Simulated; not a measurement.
Vertical ionisation energy (eV) of eight compounds of closed-shell metals: PBE beside CAM-B3LYP, computed with an electronic-structure code for isolated molecules in the bases named; differences from unrounded values. The eight are the first of their class met in an unordered collection, after screening for sound electronic states; none was chosen by its value. Functionals give these values as differences of separate SCF runs (ΔSCF), EOM-CCSD as a root; each molecule has one DFT geometry for both levels.

```
molecule                                                                                                                                      basis  CAM-B3LYP    PBE  difference
----------------------------------------------------------------------------------------------------------------------------------------  ---------  ---------  -----  ----------
Al(Me)(SH)2 (CH₅AlS₂), SMILES [Al]([CH3])([SH])[SH]                                                                                       def2-SVPD       9.75   9.20       -0.55
AlClBr2, SMILES [Cl][Al]([Br])[Br]                                                                                                        def2-SVPD      11.09  10.28       -0.81
Ga(H)(OH)2(NH3) (GaH6NO2), SMILES N.[OH][GaH][OH] (of its parts, which are bonded in the computed structure), neutral, multiplicity 1     def2-SVPD      10.13   9.28       -0.85
Al(Cl)3(NH3) (AlCl3H3N), SMILES N.[Cl][Al]([Cl])[Cl] (of its parts, which are bonded in the computed structure), neutral, multiplicity 1  def2-SVPD      10.94  10.05       -0.89
Ga(Cl)2(SH) (Cl₂GaHS), SMILES [SH][Ga]([Cl])[Cl]                                                                                          def2-SVPD      10.68  10.26       -0.42
Al(H)(Br)(vinyl) (C₂H₄AlBr), SMILES [CH]([AlH][Br])=C                                                                                     def2-SVPD      10.34   9.64       -0.70
Ga(H)2(Me)(PH3) (CH8GaP), SMILES P.[CH3][GaH2] (of its parts, which are bonded in the computed structure), neutral, multiplicity 1        def2-SVPD       9.60   9.27       -0.33
Ga(H)(Me)2 (C₂H₇Ga), SMILES [CH3][GaH][CH3]                                                                                               def2-SVPD       9.95   9.62       -0.32
```

PBE lies below CAM-B3LYP in 8 and above it in 0 of the eight; the mean signed difference is -0.61 and the largest -0.89 eV.
